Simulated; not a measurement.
Values are calculated unless marked as measured or tabulated.
Coulomb parameter of the 5f shell of the nobelium ion No2+ in the model configuration [Rn] 5f12.5 7s1.5, as a second difference U = [E(n + 0.5) + E(n - 0.5) - 2 E(n)] / (0.5)^2 with all orbitals relaxed. "Bare": the charge of the atom changes with n. "Screened": the 7s shell takes up the change at fixed total charge, which measures U(5f,5f) + U(7s,7s) - 2 U(5f,7s). Level of theory: scalar-relativistic Kohn-Sham, PBEsol, spin-unpolarised, spherical densities, finite nucleus; Fermi nuclear charge, rms radius 5.9 fm (estimated from 0.836 A^(1/3) + 0.57 fm) (a radial shooting solver on a logarithmic mesh with Libxc functionals).

[
 {"case": "start", "configuration": "[Rn] 5f12.5 7s1.5", "E - E(n) (eV)": "0.000"},
 {"case": "bare +0.5", "configuration": "[Rn] 5f13 7s1.5", "E - E(n) (eV)": "-13.579"},
 {"case": "bare -0.5", "configuration": "[Rn] 5f12 7s1.5", "E - E(n) (eV)": "17.564"},
 {"case": "screened +0.5", "configuration": "[Rn] 5f13 7s1", "E - E(n) (eV)": "-5.438"},
 {"case": "screened -0.5", "configuration": "[Rn] 5f12 7s2", "E - E(n) (eV)": "6.722"}
]

U(bare) = 15.937 eV, U(screened by 7s) = 5.135 eV, against the Slater integral F0(5f,5f) = 24.894 eV with frozen orbitals.

Timing: 5 timed runs behind this took 0.14 to 0.16 s of wall time each (median 0.15 s), on one thread (processor not recorded).
